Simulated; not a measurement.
Reactions of C2H4BBrO, SMILES `OB1CC1Br`.

Isolated molecules relaxed with PBE0-D4/def2-TZVP; ΔE leaves out vibrations. CBS: MP2 limit from def2 TZ/QZ plus the TZ coupled-cluster correction, frozen cores. This one scheme is used for every species, atoms too. DFT in def2-TZVPP. No spin–orbit coupling; open shells (•) take unrestricted orbitals. Spin–orbit coupling would lower the free atoms: a little for B, C, O; clearly for Br. Bonds to Br are less sure, by a few kJ/mol each and by 10 to 20 or more in all where they break to atoms, as the def2 sets lack core-valence functions. Scalar relativity is left out up to krypton. Each species was taken in one conformer, which may not be the lowest.

| reaction | PBE-D4 (kcal/mol) | ωB97X-V (kcal/mol) | CCSD(T)/CBS(def2) (kcal/mol) |
| --- | --- | --- | --- |
| `OB1CC1Br` + H₂ → `BrC1BC1` + H₂O | 27.3 | 25.8 | 24.8 |
| `OB1CC1Br` + `CSB(C)Br` → `BrB1CC1Br` + `CSB(C)O` | 4.4 | 3.8 | 4.0 |
| `OB1CC1Br` → B• + Br• + 2 C• + 4 H• + O• | 872.0 | 843.7 | 840.9 |
| `OB1CC1Br` + `N=C[SiH2]N` → `NB1CC1Br` + `N=C[SiH2]O` | -13.3 | -13.4 | -13.6 |
| `OB1CC1Br` → `B/C(Br)=C/O` | 19.1 | 21.8 | 20.3 |
| `OB1CC1Br` + HBr → `BrB1CC1Br` + H₂O | 11.4 | 12.7 | 10.1 |
| `OB1CC1Br` + H₂ → `OB1CC1` + HBr | -15.8 | -17.8 | -17.2 |
| `OB1CC1Br` + NH₃ → `NB1CC1Br` + H₂O | -1.6 | -1.0 | -1.8 |
| `OB1CC1Br` + HCl → `OB1CC1Cl` + HBr | 2.5 | 2.3 | 3.2 |

Largest T1 diagnostic: 0.014, for B•.

Wall times of runs on species here (2 to 12 atoms): PBE-D4/def2-TZVPP single point (16 runs), 0.1 to 3.7 s each; wB97X-V/def2-TZVPP single point (16 runs), 0.15 to 12 s each; PBE0-D4/def2-TZVP relaxation (16 runs), 0.15 to 52 s each; PBE0-D4/def2-TZVP vibrational analysis (13 runs), 0.15 s to 3.3 min each. They ran on 2 to 4 threads of various AMD EPYC, Arm Neoverse and Intel Xeon processors (where recorded). Some hosts were shared, and the program was a development build.
